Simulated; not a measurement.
Consider the redistribution: `CC[O][Ga]([CH3])[F]` + `[F][Al]([F])[F]` → `[CH3][Ga]([F])[F]` + `CC[O][Al]([F])[F]`.

Program: an electronic-structure code. Geometries: PBE0-D4/def2-TZVP. ΔE: electronic, gas phase. CCSD(T)/CBS is the MP2 limit (def2-TZVPP, def2-QZVPP) plus CCSD(T) − MP2 in def2-TZVPP, frozen cores. This one scheme is used for every species. Functionals use def2-TZVPP. For Ga outer-core shells are correlated without core-valence functions, which leaves a few kJ/mol of doubt a bond. Scalar relativity is left out up to krypton. One conformer a species, not always the lowest.

```tsv
species	PBE0 energy (Eh)
`CC[O][Ga]([CH3])[F]`	-2218.67912
`[F][Al]([F])[F]`	-541.93227
`[CH3][Ga]([F])[F]`	-2164.16197
`CC[O][Al]([F])[F]`	-596.44500
```

**Question.** Work out ΔE.

**Answer.** ΔE = (-2164.16197) + (-596.44500) − (-2218.67912) − (-541.93227) = 0.00442 Eh = +2.8 kcal/mol. CCSD(T)/CBS gives +5.5 kcal/mol.

Largest T1 diagnostic among the species: 0.014.

In def2-TZVPP, CCSD(T) changes the Hartree–Fock value by +3.5 kcal/mol (the triples alone add +0.5 kcal/mol) and MP2 changes it by +3.9 kcal/mol.

Wall-clock times of runs on species here: PBE0-D4/def2-TZVP vibrational analysis (2 runs), 89 s to 2.4 min each. They ran on 4 threads of Arm Neoverse V2 (where recorded). Some shared hosts; development build.
